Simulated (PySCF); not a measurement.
PySCF job for CH4OSZn, SMILES [O](C)[Zn][SH], PBE/def2-TZVP. The structure is a stationary point at B3LYP-D3(BJ)/def2-SVP. The structure was generated by enumeration; whether it is a known compound was not checked. Other conformers were not sampled.

```python
import numpy as np
from pyscf import gto, scf, dft, lo
from pyscf.data import radii
from pyscf.prop.polarizability import rks as pol

mol = gto.M(
    atom='''
    Zn    0.06855348    0.05250120    0.08421193
    O     1.27452192   -0.77590145   -0.92895949
    C     1.04143165   -1.44879105   -2.13144786
    H     0.62844302   -0.79778632   -2.93100701
    H     1.99748884   -1.85299421   -2.51562875
    H     0.35056896   -2.31266667   -2.02936945
    S    -1.24918182    1.14054136    1.43628199
    H    -1.49096144    0.03970754    2.18949885
    ''',
    basis='def2-TZVP',
    charge=0,
    spin=0,
    max_memory=1600,
    verbose=4,
)
mf = dft.RKS(mol, xc='pbe').density_fit(auxbasis='def2-universal-jkfit')
mf.grids.level = 3
mf.conv_tol = 1e-10
mf.max_cycle = 100
mf.kernel()
mf.analyze()

# [left out here: the lines that compute and print the populations, bond orders and multipoles]
```

Program output:

```
PySCF version 2.14.0

[INPUT] verbose = 4
[INPUT] num. atoms = 8
[INPUT] num. electrons = 64
[INPUT] charge = 0
[INPUT] spin (= nelec alpha-beta = 2S) = 0
[INPUT] symmetry False subgroup None
[INPUT] Mole.unit = angstrom
[INPUT] Symbol           X                Y                Z      unit          X                Y                Z       unit  Magmom
[INPUT]  1 Zn     0.068553480000   0.052501200000   0.084211930000 AA    0.129547302086   0.099212889211   0.159137484121 Bohr   0.0
[INPUT]  2 O      1.274521920000  -0.775901450000  -0.928959490000 AA    2.408497368555  -1.466241240153  -1.755479016916 Bohr   0.0
[INPUT]  3 C      1.041431650000  -1.448791050000  -2.131447860000 AA    1.968020595954  -2.737818296221  -4.027852704190 Bohr   0.0
[INPUT]  4 H      0.628443020000  -0.797786320000  -2.931007010000 AA    1.187585192695  -1.507597650725  -5.538800518080 Bohr   0.0
[INPUT]  5 H      1.997488840000  -1.852994210000  -2.515628750000 AA    3.774706844475  -3.501651567305  -4.753849368582 Bohr   0.0
[INPUT]  6 H      0.350568960000  -2.312666670000  -2.029369450000 AA    0.662479322174  -4.370306623710  -3.834952466059 Bohr   0.0
[INPUT]  7 S     -1.249181820000   1.140541360000   1.436281990000 AA   -2.360611519586   2.155310804139   2.714179598745 Bohr   0.0
[INPUT]  8 H     -1.490961440000   0.039707540000   2.189498850000 AA   -2.817508783887   0.075036375680   4.137553176550 Bohr   0.0

nuclear repulsion = 315.591313634149
number of shells = 67
number of NR pGTOs = 282
number of NR cGTOs = 171
basis = def2-TZVP
ecp = {}


******** <class 'pyscf.df.df_jk.DFRKS'> ********
method = DFRKS
initial guess = minao
damping factor = 0
level_shift factor = 0
DIIS = <class 'pyscf.scf.diis.CDIIS'>
diis_start_cycle = 1
diis_space = 8
diis_damp = 0
SCF conv_tol = 1e-10
SCF conv_tol_grad = None
SCF max_cycles = 100
direct_scf = False
XC library pyscf.dft.libxc version 7.1.2
    S. Lehtola, C. Steigemann, M. J. T. Oliveira, and M. A. L. Marques,  SoftwareX 7, 1–5 (2018)
[...]
MO #90  energy= 1.49208386135215   occ= 0
MO #91  energy= 1.51305880186232   occ= 0
MO #92  energy= 1.52095905546863   occ= 0
MO #93  energy= 1.53084765606875   occ= 0
MO #94  energy= 1.54398770398809   occ= 0
MO #95  energy= 1.57514435756062   occ= 0
MO #96  energy= 1.58440216576038   occ= 0
MO #97  energy= 1.62195720355891   occ= 0
MO #98  energy= 1.66409121848471   occ= 0
MO #99  energy= 1.68298648944107   occ= 0
MO #100 energy= 1.75073186174076   occ= 0
MO #101 energy= 1.77107923571064   occ= 0
MO #102 energy= 1.79720870913914   occ= 0
MO #103 energy= 1.83220913996205   occ= 0
MO #104 energy= 1.8538325933484    occ= 0
MO #105 energy= 1.93695915474263   occ= 0
MO #106 energy= 1.96194015232679   occ= 0
MO #107 energy= 1.9862840010196    occ= 0
MO #108 energy= 2.00242793137316   occ= 0
MO #109 energy= 2.02324998368089   occ= 0
MO #110 energy= 2.09116532632919   occ= 0
MO #111 energy= 2.12880872832022   occ= 0
MO #112 energy= 2.19667942289346   occ= 0
MO #113 energy= 2.20633806311311   occ= 0
MO #114 energy= 2.21745059554667   occ= 0
MO #115 energy= 2.2564348129816    occ= 0
MO #116 energy= 2.28912085854274   occ= 0
MO #117 energy= 2.33820606078248   occ= 0
MO #118 energy= 2.44825849982198   occ= 0
MO #119 energy= 2.45791984214325   occ= 0
MO #120 energy= 2.46121862451946   occ= 0
MO #121 energy= 2.56014413933924   occ= 0
MO #122 energy= 2.65867610352301   occ= 0
MO #123 energy= 2.70803210580942   occ= 0
MO #124 energy= 2.74132987627641   occ= 0
MO #125 energy= 2.79070749196594   occ= 0
MO #126 energy= 2.83718876148738   occ= 0
MO #127 energy= 2.93569403357198   occ= 0
MO #128 energy= 3.00371749093507   occ= 0
MO #129 energy= 3.08632576095085   occ= 0
MO #130 energy= 3.18466796578075   occ= 0
MO #131 energy= 3.20718334652098   occ= 0
MO #132 energy= 3.3093034073894    occ= 0
MO #133 energy= 3.33903450936075   occ= 0
MO #134 energy= 3.43080223710268   occ= 0
MO #135 energy= 3.46897528883269   occ= 0
MO #136 energy= 3.4991898137492    occ= 0
MO #137 energy= 4.01220044021738   occ= 0
MO #138 energy= 4.02303065168824   occ= 0
MO #139 energy= 4.14756223074741   occ= 0
MO #140 energy= 4.21871307708023   occ= 0
MO #141 energy= 4.36533905809427   occ= 0
MO #142 energy= 4.61322919492932   occ= 0
MO #143 energy= 4.62283834238041   occ= 0
MO #144 energy= 4.72039829613334   occ= 0
MO #145 energy= 4.74554251259431   occ= 0
MO #146 energy= 5.07348717393609   occ= 0
MO #147 energy= 5.08265624151652   occ= 0
MO #148 energy= 5.24752600579704   occ= 0
MO #149 energy= 5.27891795636052   occ= 0
MO #150 energy= 5.30354319898205   occ= 0
MO #151 energy= 5.64643684134762   occ= 0
MO #152 energy= 5.70143725447941   occ= 0
MO #153 energy= 5.82075391219573   occ= 0
MO #154 energy= 6.22275896239726   occ= 0
MO #155 energy= 6.26822125800162   occ= 0
MO #156 energy= 6.33231711647642   occ= 0
MO #157 energy= 6.33682383515372   occ= 0
MO #158 energy= 6.33689536963132   occ= 0
MO #159 energy= 6.33909003455905   occ= 0
MO #160 energy= 6.34133326609976   occ= 0
MO #161 energy= 6.40040666251552   occ= 0
MO #162 energy= 6.46199803742768   occ= 0
MO #163 energy= 6.6091412573855    occ= 0
MO #164 energy= 6.86608266517537   occ= 0
MO #165 energy= 6.96783565154759   occ= 0
MO #166 energy= 8.67806882716057   occ= 0
MO #167 energy= 8.74643978917132   occ= 0
MO #168 energy= 8.97874329391353   occ= 0
MO #169 energy= 18.4156064598293   occ= 0
MO #170 energy= 22.0388887469015   occ= 0
MO #171 energy= 43.2530664833846   occ= 0
 ** Mulliken pop on meta-lowdin orthogonal AOs  **
 ** Mulliken pop  **
pop of  0 Zn 1s           1.99998
pop of  0 Zn 2s           1.99970
pop of  0 Zn 3s           1.99925
pop of  0 Zn 4s           0.79557
pop of  0 Zn 5s           0.01192
pop of  0 Zn 6s           0.00105
pop of  0 Zn 2px          1.99996
pop of  0 Zn 2py          1.99996
pop of  0 Zn 2pz          1.99996
pop of  0 Zn 3px          1.99995
pop of  0 Zn 3py          1.99996
pop of  0 Zn 3pz          1.99996
pop of  0 Zn 4px          0.03078
pop of  0 Zn 4py          0.03668
pop of  0 Zn 4pz          0.03291
pop of  0 Zn 5px          0.00541
pop of  0 Zn 5py          0.00608
pop of  0 Zn 5pz          0.00848
pop of  0 Zn 6px          0.00029
pop of  0 Zn 6py          0.00042
pop of  0 Zn 6pz          0.00051
pop of  0 Zn 3dxy         1.97762
pop of  0 Zn 3dyz         1.97971
pop of  0 Zn 3dz^2        1.99532
pop of  0 Zn 3dxz         1.96685
pop of  0 Zn 3dx2-y2      1.99377
pop of  0 Zn 4dxy         0.00122
pop of  0 Zn 4dyz         0.00111
pop of  0 Zn 4dz^2        0.00163
pop of  0 Zn 4dxz         0.00112
pop of  0 Zn 4dx2-y2      0.00147
pop of  0 Zn 5dxy         0.00164
pop of  0 Zn 5dyz         0.00177
pop of  0 Zn 5dz^2        0.00236
pop of  0 Zn 5dxz         0.00172
pop of  0 Zn 5dx2-y2      0.00218
pop of  0 Zn 6dxy         0.00053
pop of  0 Zn 6dyz         0.00045
pop of  0 Zn 6dz^2        0.00061
pop of  0 Zn 6dxz         0.00076
pop of  0 Zn 6dx2-y2      0.00046
pop of  0 Zn 4f-3         0.00000
pop of  0 Zn 4f-2         0.00001
pop of  0 Zn 4f-1         0.00000
pop of  0 Zn 4f+0         0.00000
pop of  0 Zn 4f+1         0.00000
pop of  0 Zn 4f+2         0.00000
pop of  0 Zn 4f+3         0.00000
pop of  1 O 1s            1.99993
pop of  1 O 2s            1.72503
pop of  1 O 3s            0.00809
pop of  1 O 4s            0.00043
pop of  1 O 5s            0.00006
pop of  1 O 2px           1.76600
pop of  1 O 2py           1.75588
pop of  1 O 2pz           1.51576
pop of  1 O 3px           0.00911
pop of  1 O 3py           0.01107
pop of  1 O 3pz           0.00631
pop of  1 O 4px           0.00041
pop of  1 O 4py           0.00012
pop of  1 O 4pz           0.00019
pop of  1 O 3dxy          0.00184
pop of  1 O 3dyz          0.00146
pop of  1 O 3dz^2         0.00147
pop of  1 O 3dxz          0.00197
pop of  1 O 3dx2-y2       0.00162
pop of  1 O 4dxy          0.00026
pop of  1 O 4dyz          0.00011
pop of  1 O 4dz^2         0.00013
pop of  1 O 4dxz          0.00025
pop of  1 O 4dx2-y2       0.00024
pop of  1 O 4f-3          0.00002
pop of  1 O 4f-2          0.00014
pop of  1 O 4f-1          0.00028
pop of  1 O 4f+0          0.00013
pop of  1 O 4f+1          0.00006
pop of  1 O 4f+2          0.00012
pop of  1 O 4f+3          0.00001
pop of  2 C 1s            1.99985
pop of  2 C 2s            1.01577
pop of  2 C 3s            0.00412
pop of  2 C 4s            0.00126
pop of  2 C 5s            0.00009
pop of  2 C 2px           1.13616
pop of  2 C 2py           1.05318
pop of  2 C 2pz           0.88394
pop of  2 C 3px           0.00357
pop of  2 C 3py           0.00427
pop of  2 C 3pz           0.00643
pop of  2 C 4px           0.00017
pop of  2 C 4py           0.00025
pop of  2 C 4pz           0.00053
pop of  2 C 3dxy          0.00168
pop of  2 C 3dyz          0.00218
pop of  2 C 3dz^2         0.00267
pop of  2 C 3dxz          0.00260
pop of  2 C 3dx2-y2       0.00105
pop of  2 C 4dxy          0.00022
pop of  2 C 4dyz          0.00006
pop of  2 C 4dz^2         0.00005
pop of  2 C 4dxz          0.00014
pop of  2 C 4dx2-y2       0.00011
pop of  2 C 4f-3          0.00024
pop of  2 C 4f-2          0.00052
pop of  2 C 4f-1          0.00083
pop of  2 C 4f+0          0.00015
pop of  2 C 4f+1          0.00003
pop of  2 C 4f+2          0.00008
pop of  2 C 4f+3          0.00035
pop of  3 H 1s            0.89882
pop of  3 H 2s            0.00385
pop of  3 H 3s            0.00252
pop of  3 H 2px           0.00020
pop of  3 H 2py           0.00045
pop of  3 H 2pz           0.00043
pop of  4 H 1s            0.88072
pop of  4 H 2s            0.00444
pop of  4 H 3s            0.00262
pop of  4 H 2px           0.00064
pop of  4 H 2py           0.00016
pop of  4 H 2pz           0.00014
pop of  5 H 1s            0.89943
pop of  5 H 2s            0.00382
pop of  5 H 3s            0.00251
pop of  5 H 2px           0.00034
pop of  5 H 2py           0.00050
pop of  5 H 2pz           0.00024
pop of  6 S 1s            1.99999
pop of  6 S 2s            1.99962
pop of  6 S 3s            1.80615
pop of  6 S 4s            0.00476
pop of  6 S 5s            0.00022
pop of  6 S 2px           1.99986
pop of  6 S 2py           1.99983
pop of  6 S 2pz           1.99983
pop of  6 S 3px           1.77917
pop of  6 S 3py           1.43827
pop of  6 S 3pz           1.53419
pop of  6 S 4px           0.00414
pop of  6 S 4py           0.00333
pop of  6 S 4pz           0.00520
pop of  6 S 5px           0.00039
pop of  6 S 5py           0.00057
pop of  6 S 5pz           0.00043
pop of  6 S 6px           0.00044
pop of  6 S 6py           0.00022
pop of  6 S 6pz           0.00032
pop of  6 S 3dxy          0.00819
pop of  6 S 3dyz          0.01180
pop of  6 S 3dz^2         0.00278
pop of  6 S 3dxz          0.00492
pop of  6 S 3dx2-y2       0.00863
pop of  6 S 4dxy          0.00091
pop of  6 S 4dyz          0.00087
pop of  6 S 4dz^2         0.00051
pop of  6 S 4dxz          0.00059
pop of  6 S 4dx2-y2       0.00061
pop of  6 S 4f-3          0.00019
pop of  6 S 4f-2          0.00059
pop of  6 S 4f-1          0.00009
pop of  6 S 4f+0          0.00022
pop of  6 S 4f+1          0.00038
pop of  6 S 4f+2          0.00056
pop of  6 S 4f+3          0.00015
pop of  7 H 1s            0.87333
pop of  7 H 2s            0.00710
pop of  7 H 3s            0.00135
pop of  7 H 2px           0.00095
pop of  7 H 2py           0.00266
pop of  7 H 2pz           0.00165
 [note: PySCF takes these on meta-Lowdin orbitals]
 ** Mulliken atomic charges  **
charge of    0Zn =      1.13890
charge of    1O =     -0.80853
charge of    2C =     -0.12259
charge of    3H =      0.09375
charge of    4H =      0.11127
charge of    5H =      0.09317
charge of    6S =     -0.61892
charge of    7H =      0.11295
Dipole moment(X, Y, Z, Debye): -0.67334, -0.89758, -0.33396
Mulliken charges [ 0.3867 -0.3961 -0.1669  0.1026  0.1168  0.1016 -0.3067  0.162 ] spin [0. 0. 0. 0. 0. 0. 0. 0.]
lowdin charges [ 0.1323 -0.1271 -0.4162  0.1005  0.1068  0.1003  0.0335  0.0699] spin [0. 0. 0. 0. 0. 0. 0. 0.]
meta_lowdin charges [ 1.1389 -0.8085 -0.1226  0.0937  0.1113  0.0932 -0.6189  0.113 ] spin [0. 0. 0. 0. 0. 0. 0. 0.]
IAO charges [ 1.2792 -0.8801 -0.2011  0.1167  0.1384  0.116  -0.6752  0.106 ] spin [0. 0. 0. 0. 0. 0. 0. 0.]
bond order Zn1-O2: Mayer 1.015, Wiberg (Lowdin) 1.233
bond order Zn1-C3: Mayer 0.027, Wiberg (Lowdin) 0.173
bond order O2-C3: Mayer 0.990, Wiberg (Lowdin) 1.670
bond order C3-H4: Mayer 0.962, Wiberg (Lowdin) 0.936
bond order C3-H5: Mayer 0.958, Wiberg (Lowdin) 0.935
bond order C3-H6: Mayer 0.961, Wiberg (Lowdin) 0.936
bond order Zn1-S7: Mayer 1.186, Wiberg (Lowdin) 1.688
bond order Zn1-H8: Mayer 0.014, Wiberg (Lowdin) 0.110
bond order S7-H8: Mayer 0.937, Wiberg (Lowdin) 1.003
dipole / D [-0.6733 -0.8976 -0.334 ] traceless quadrupole (Buckingham) / D A [[-4.6166  4.2595  0.6173]
 [ 4.2595  0.5573 -3.4338]
 [ 0.6173 -3.4338  4.0593]]
ESP charges [ 0.6307 -0.4681 -0.0865  0.063   0.0881  0.0384 -0.4021  0.1365]
Isotropic polarizability 63.8387185649
Polarizability anisotropy 10.2486200542
 [note: PySCF forms this from the diagonal elements only, so it depends on the orientation. The off-diagonal elements are large here (xy -11.35, xz -16.03, yz 15.38 bohr^3), and the true, rotationally invariant anisotropy is much larger]
```

The run converged.
